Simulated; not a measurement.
All-electron atom: Lv I in [Rn] 5f14 6d10 7s1 7p4 6f1 (a chosen configuration; the ground configuration is not known).

All-electron calculation, Dirac Kohn-Sham, AM05, spin-unpolarised, spherical densities, finite nucleus; open shells fill j = l - 1/2 first; Fermi nuclear charge, rms radius 6.12 fm (estimated from 0.836 A^(1/3) + 0.57 fm). Program: a radial shooting solver on a logarithmic mesh with Libxc functionals.

Energy parts (eV):
| part | energy |
|---|---|
| total | -1420840.42 |
| kinetic | 2118037.26 |
| electron-nucleus | -4017221.10 |
| Hartree | 498284.63 |
| exchange-correlation | -19941.21 |

Orbitals (lengths in bohr, moments of r in powers of bohr; r(max) is where P^2 peaks):
orbital,occ.,eigenvalue (eV),r(max),<1/r>,small-component weight
1s1/2,2,-210847.1,0.004768,204.2,2.25e-01
2s1/2,2,-43629.50,0.03225,55.55,5.62e-02
2p1/2,2,-42708.17,0.02034,56.97,5.73e-02
2p3/2,4,-29406.45,0.03315,30.00,4.19e-02
3s1/2,2,-11800.50,0.09356,19.21,1.98e-02
3p1/2,2,-11309.85,0.08448,19.45,2.00e-02
3p3/2,4,-8073.400,0.1092,12.28,1.54e-02
3d3/2,4,-7264.842,0.08220,12.18,1.53e-02
3d5/2,6,-6738.534,0.08810,11.21,1.44e-02
4s1/2,2,-3442.369,0.2076,8.114,7.80e-03
4p1/2,2,-3192.903,0.2013,8.097,7.77e-03
4p3/2,4,-2259.478,0.2462,5.667,5.98e-03
4d3/2,4,-1863.031,0.2321,5.502,5.75e-03
4d5/2,6,-1718.624,0.2433,5.152,5.40e-03
4f5/2,6,-1199.512,0.1976,4.945,5.05e-03
4f7/2,8,-1156.508,0.2023,4.816,4.90e-03
5s1/2,2,-936.5520,0.4116,3.757,3.03e-03
5p1/2,2,-821.3547,0.4133,3.673,2.93e-03
5p3/2,4,-546.0564,0.4963,2.731,2.20e-03
5d3/2,4,-376.2391,0.5098,2.533,1.95e-03
5d5/2,6,-338.3581,0.5323,2.388,1.81e-03
5f5/2,6,-135.5306,0.5621,2.045,1.38e-03
5f7/2,8,-126.9867,0.5739,1.991,1.33e-03
6s1/2,2,-195.8644,0.8032,1.702,9.59e-04
6p1/2,2,-151.7698,0.8354,1.599,8.65e-04
6p3/2,4,-88.7964,1.023,1.199,5.76e-04
6d3/2,4,-36.2696,1.180,0.9654,3.83e-04
6d5/2,6,-30.5916,1.247,0.8985,3.37e-04
6f5/2,1,-0.4367,16.98,0.06429,9.25e-07
7s1/2,1,-27.5789,1.737,0.6761,1.91e-04
7p1/2,2,-16.6757,1.952,0.5759,1.38e-04
7p3/2,2,-9.1410,2.575,0.4169,7.41e-05

The highest occupied level is 6f5/2 at -0.437 eV. The density falls to 0.001 e/bohr^3 at r = 4.53 bohr. Summed over all electrons, <r^2> = 400.6 bohr^2, which gives a Langevin (diamagnetic) susceptibility term of -317 x 10^-6 cm^3/mol.

Empty levels of this run are not shown, since the potential may be unsettled where no density lies.

Run time: the calculation behind this took 0.5 s of wall time on one thread (processor not recorded).
